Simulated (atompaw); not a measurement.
## Building the PAW (atompaw) potential for S (LDA (PW92), scalar-relativistic).

```
Element                 : S (Z = 16)
Generator               : atompaw 4.2.0.5
Type                    : PAW
Functional              : LDA (PW92)
Relativity              : scalar-relativistic
Frozen core             : [Ne]
Valence charge          : 6
Reference configuration : 3s2 3p4
Partial waves           : 3s (bound): rc 1.30 bohr; 3s channel at -0.95 Ry: rc 1.30 bohr; 3p (bound): rc 1.30 bohr; 3p channel at -0.15 Ry: rc 1.30 bohr; 3d channel at 0.35 Ry: rc 1.30 bohr
Local potential         : vpsmatchnc scheme with l = 3 at 0 Ry, radius 0.95 bohr
Core correction         : smooth core density matched at 0.65 bohr
Augmentation charge     : besselshape compensation charge, radius 1.05 bohr; PAW radius 1.30 bohr; waves and projectors: custom rrkj vanderbiltortho
```

Results:

```json
{
 "Cutoffs needed": "35 Ry and 45 Ry (the cutoffs (Ry, on a coarse ladder) from which the occupation-weighted sum of valence levels, in a spherical-Bessel basis at the reference potential, stays within 10 and 1 mRy of its value at 400 Ry)",
 "Ghost test": "ghost state, extra bound levels that the all-electron valence spectrum of the same l lacks: s at -116.7 eV; a true bound ghost makes a file unfit for plane-wave use (spherical-Bessel basis up to 400 Ry, 20 bohr box)",
 "Lowest eigenvalue of the overlap operator": "0.44 (s channel)",
 "Overlap eigenvalues printed by atompaw (projector basis)": "1.05, 1.75, 2.65e+03, 6.95e+04, 1.26e+05",
 "Share of each valence orbital outside the PAW sphere": "3s 71 %, 3p 81 %"
}
```

Generation and tests took about 1.3 s on one core of a shared server CPU.
